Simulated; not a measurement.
Program: an electronic-structure code.

input.yaml

```yaml
crystal:
  lattice:
    - [7.398, 0.0, 0.0]
    - [-3.699, 6.406856, 0.0]
    - [0.0, 0.0, 12.0]
  atoms:
    - { symbol: C, position: [0.00270501, 0.01356516, 0.07023415] }
    - { symbol: C, position: [0.22292142, 0.12367102, 0.07025026] }
    - { symbol: C, position: [0.00045356, 0.34625112, 0.0702594] }
    - { symbol: C, position: [0.2252022, 0.45862701, 0.07025183] }
    - { symbol: C, position: [0.002083, 0.68186461, 0.07045229] }
    - { symbol: C, position: [0.22357649, 0.79260759, 0.07045232] }
    - { symbol: C, position: [0.33369785, 0.01288566, 0.07041651] }
    - { symbol: C, position: [0.55857433, 0.12531888, 0.07046135] }
    - { symbol: C, position: [0.3353425, 0.3485075, 0.07027538] }
    - { symbol: C, position: [0.55692149, 0.45930241, 0.07043656] }
    - { symbol: C, position: [0.33598596, 0.68017766, 0.07041932] }
    - { symbol: C, position: [0.5563002, 0.79034289, 0.07045617] }
    - { symbol: C, position: [0.66873452, 0.01518574, 0.07043151] }
    - { symbol: C, position: [0.89030264, 0.12596559, 0.07026537] }
    - { symbol: C, position: [0.66936293, 0.34687987, 0.07046626] }
    - { symbol: C, position: [0.88967641, 0.45702614, 0.07043078] }
    - { symbol: C, position: [0.66708026, 0.67958744, 0.07045372] }
    - { symbol: C, position: [0.89194681, 0.7920281, 0.07040362] }
    - { symbol: H, position: [0.05446329, 0.22093681, 0.32306136] }
    - { symbol: H, position: [0.16888134, 0.25666031, 0.32012125] }
basis:
  ecutwfc: 420.0
kpoints:
  mp_grid: { grid: [2, 2, 1] }
hamiltonian:
  xc: pbe
  dispersion: d3bj
  pseudopotentials: { kind: paw, paw: { folder: soft_1 } }
scf:
  occupations: { method: fermi_dirac, width: 0.02 }
  lower_state_search: "off"
  max_iter: 75
neb:
  images: 5
  f_tol: 0.03
  initial_path: idpp
  max_iterations: 8
  final_atoms:
    - { symbol: C, position: [0.00206785, 0.01518574, 0.07043151] }
    - { symbol: C, position: [0.22363597, 0.12596559, 0.07026537] }
    - { symbol: C, position: [0.00269626, 0.34687987, 0.07046626] }
    - { symbol: C, position: [0.22300974, 0.45702614, 0.07043078] }
    - { symbol: C, position: [0.00041359, 0.67958744, 0.07045372] }
    - { symbol: C, position: [0.22528014, 0.7920281, 0.07040362] }
    - { symbol: C, position: [0.33603834, 0.01356516, 0.07023415] }
    - { symbol: C, position: [0.55625475, 0.12367102, 0.07025026] }
    - { symbol: C, position: [0.33378689, 0.34625112, 0.0702594] }
    - { symbol: C, position: [0.55853553, 0.45862701, 0.07025183] }
    - { symbol: C, position: [0.33541633, 0.68186461, 0.07045229] }
    - { symbol: C, position: [0.55690982, 0.79260759, 0.07045232] }
    - { symbol: C, position: [0.66703118, 0.01288566, 0.07041651] }
    - { symbol: C, position: [0.89190766, 0.12531888, 0.07046135] }
    - { symbol: C, position: [0.66867583, 0.3485075, 0.07027538] }
    - { symbol: C, position: [0.89025482, 0.45930241, 0.07043656] }
    - { symbol: C, position: [0.66931929, 0.68017766, 0.07041932] }
    - { symbol: C, position: [0.88963353, 0.79034289, 0.07045617] }
    - { symbol: H, position: [0.38779662, 0.22093681, 0.32306136] }
    - { symbol: H, position: [0.50221467, 0.25666031, 0.32012125] }
  order_check: true
  optimiser: bfgs
```

Run as:

```bash
$ dft run input.yaml --threads 1 --pin off --max-ram 3072MiB --backend cpu --events-out ev --progress --plain --runs-dir out
```

Does this input run?

The program refused the input.

```
Error: YAML parse error: error: line 66 column 14: unknown variant `bfgs`, expected one of quadratic_models, fire, lbfgs
  --> <input>:66:14
   |
64 |     - { symbol: H, position: [0.50221467, 0.25666031, 0.32012125] }
65 |   order_check: true
66 |   optimiser: bfgs
   |              ^ unknown variant `bfgs`, expected one of quadratic_models, fire, lbfgs
67 | checkpoint: { write: ck, compress: false, write_wavefunctions: false, write_ev…
```

Timing: the PBE-D3(BJ) path search behind this (20 atoms in its input) lasted 0.03 s of wall time on one thread of Arm Neoverse V1. The host was shared with other jobs. The program was a development build.
